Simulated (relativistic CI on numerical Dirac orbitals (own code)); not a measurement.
Ions with 94 electrons, Pu to Lr9+

These numbers are calculated, not measured: Dirac-Coulomb-Breit CI, KLI orbitals optimised for each configuration, a model potential for QED, valence Slater integrals scaled by 0.9, P86 correlation energy added to each configuration (own radial code, finite nucleus).

Configurations in the expansion (outside the closed core [Xe] 4f14 5d10 6p6): 5f⁸6s², 5f¹⁰, 5f⁹6s. The list is cut by size and lacks configurations that can hold low levels.

Energies above each ion's lowest level, in eV. Levels are followed by their leading LS label, which can pass from one level to another where the coupling changes.

```
 Ion  5f⁸6s² ⁷F6  5f⁸6s² ⁷F5  5f⁸6s² ⁷F4  5f⁸6s² ⁷F3  5f⁸6s² ⁷F2  5f⁸6s² ⁷F1  5f⁸6s² ⁷F0
  Pu           0     0.17133     0.23317     0.29189     0.33737     0.36032     0.37568
 Am+           0     0.35131     0.40965     0.58797     0.65997     0.74016     0.76692
Cm2+           0     0.46199     0.50605     0.75939     0.84501     0.96104     0.99455
Bk3+           0     0.58075      0.5821     0.92749      1.0155      1.1771      1.2144
Cf4+           0     0.71258     0.64216      1.1024      1.1792      1.4015      1.4385
Es5+           ?           ?           ?           ?           ?           ?           ?
Fm6+           0      1.0257     0.71813      1.4877      1.4832      1.8919      1.9086
Md7+           0      1.2111     0.73705      1.7034      1.6201       2.163      2.1542
No8+           0      1.4184      3.4605      1.9375      1.7456      2.4542      2.4057
Lr9+           0      1.6491      3.7403      2.1923      1.8604      2.7673      2.6618
```

(1) Fill in the row of Es5+.

The lowest level keeps the configuration 5f⁸6s² and J = 6 throughout.

Between Z = 100 and 103 the energy of 5f⁸6s² ⁷F5 follows a local power law Z^16.1. For orientation: electrostatic splittings inside a shell grow about linearly with the screened charge, excitations that change n as its square, and fine structure as its fourth power; written in Z itself the exponents are larger, since the screened charge grows faster in proportion.

For Pu NIST ASD gives another ground level, 5f6 7s2 7F0.

For Am+ NIST ASD gives another ground level, 5f7 7s 9S°4.

The members near neutrality are the least accurate: they can be off by several eV, miss lower levels of configurations outside the list, or start from a wrong lowest level.

## Answers

(1) 5f⁸6s² ⁷F6 0, 5f⁸6s² ⁷F5 0.86015, 5f⁸6s² ⁷F4 0.68711, 5f⁸6s² ⁷F3 1.2882, 5f⁸6s² ⁷F2 1.3357, 5f⁸6s² ⁷F1 1.6388, 5f⁸6s² ⁷F0 1.6698 (eV).

Cost: 10 timed runs behind this needed 0.76 to 1.6 s of wall time each (median 0.81 s), on one thread (processor not recorded).
